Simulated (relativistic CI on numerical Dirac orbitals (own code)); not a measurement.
## Db27+: q coefficients and field-shift factors

These numbers are calculated, not measured: Dirac-Coulomb-Breit CI, orbitals from a KLI potential per configuration, derivatives by finite differences, unscaled Slater integrals, QED left out (own radial code, finite nucleus).

Configuration list (outside the closed core [Kr] 4d10 4f14 5s2): 5p6 5d10, 5p6 5d9 5f, 5p6 5d9 6s, 5p5 5d10 5f, 5p6 5d9 6p. Double excitations out of closed p, d and f shells are left out; levels of such configurations are missing from the list, as are those of other unlisted configurations, and high levels can miss mixing partners.

With x = (α/α₀)² − 1 an excitation energy changes as ω = ω₀ + qx; K = 2q/ω₀ is the relative enhancement. Terms are leading LS components, so labels can repeat. The field-shift factor is F = δν/δ⟨r²⟩ for the transition from the lowest level.

Lowest level 5p6 5d10 1S_0.

```csv
Level,ω₀ (cm⁻¹),q (cm⁻¹),K,F (GHz/fm²)
5p6 5d9 5f 3P°_0,1326789,-12170,-0.0183,153
5p6 5d9 5f 3P°_1,1343994,-7516,-0.0112,156
5p6 5d9 5f 3H°_5,1369862,-12710,-0.0186,156
5p6 5d9 5f 3D°_2,1370907,-8963,-0.0131,158
5p6 5d9 5f 3F°_3,1387707,-11720,-0.0169,159
5p6 5d9 5f 3G°_4,1391872,-12370,-0.0178,158
5p6 5d9 5f 3H°_6,1401535,24150,0.0345,172
5p6 5d9 5f 1D°_2,1407661,22880,0.0325,172
5p6 5d9 5f 3F°_4,1429395,24070,0.0337,174
5p6 5d9 6s 3D_3,1434739,-1.026e+06,-1.43,5440
5p6 5d9 5f 3G°_5,1440025,23580,0.0327,175
5p6 5d9 6s 1D_2,1445253,-1.017e+06,-1.41,5390
5p6 5d9 5f 1F°_3,1446803,23230,0.0321,175
```

At this charge energies of transitions that change n are usually good to better than 1 %, and those within a shell (Δn = 0) to a few per cent.
